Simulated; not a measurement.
Ideal-gas functions of `[OH][GeH]([F])[SH]` at 298.15 K and 1 bar, from a frequency run at PBE0-D4/def2-TZVP.

Molar mass 142.7 g/mol, point group C1 (symmetry number 1), electronic degeneracy 1, moments of inertia 93.179, 175.831, 230.39 u Å². Harmonic wavenumbers (cm⁻¹, unscaled): 142, 172, 195, 240, 311, 422, 684, 706, 715, 747, 767, 941, 2215, 2706, 3882.

Use S(trans) = R[1.5 ln M + 2.5 ln T − 1.1517]; rotational temperatures θ = 24.2544 K / I; S(rot) = R[ln(√π/σ · √(T³/θAθBθC)) + 1.5]; for each mode x = 1.438777 ν̃/T, S = R[x/(eˣ − 1) − ln(1 − e⁻ˣ)] and H = RT x/(eˣ − 1); 1 cm⁻¹ = 0.0119627 kJ/mol; R = 8.31446 J/(mol·K).

Question: By hand: the entropy, in J/(mol·K).

Answer: Translation 170.7. Rotation: θ = 0.2603, 0.1379, 0.1053 K, giving 111.5. Vibration, mode by mode: 11.62, 10.10, 9.12, 7.54, 5.68, 3.70, 1.36, 1.25, 1.21, 1.07, 0.99, 0.50, 0.00, 0.00, 0.00, in all 54.1. Electronic 0.0. Sum 336.3 J/(mol·K).

Question: By hand: H − E and G − E in kJ/mol, counted from the electronic energy.

Answer: Zero-point energy ½ × 14845 × 0.0119627 = 88.8; thermal vibration 9.4; translation, rotation and pV give 4 RT = 9.9. H − E = 108.1 kJ/mol, and G − E = 108.1 − 298.15 × 336.3/1000 = 7.8 kJ/mol.

Vibration gives 16 % of the entropy, 11.6 J/(mol·K) of it from the mode under 150 cm⁻¹: soft modes count most, and the harmonic formula is weakest for them. The sum counts one conformer and one mirror image; others add a mixing term.

Wall-clock times of runs on this molecule (7 atoms): PBE0-D4/def2-TZVP relaxation, 36 s; PBE0-D4/def2-TZVP vibrational analysis, 2.4 min. They ran on 2 threads of Arm Neoverse V1. The hosts were shared with other jobs. The program was a development build.
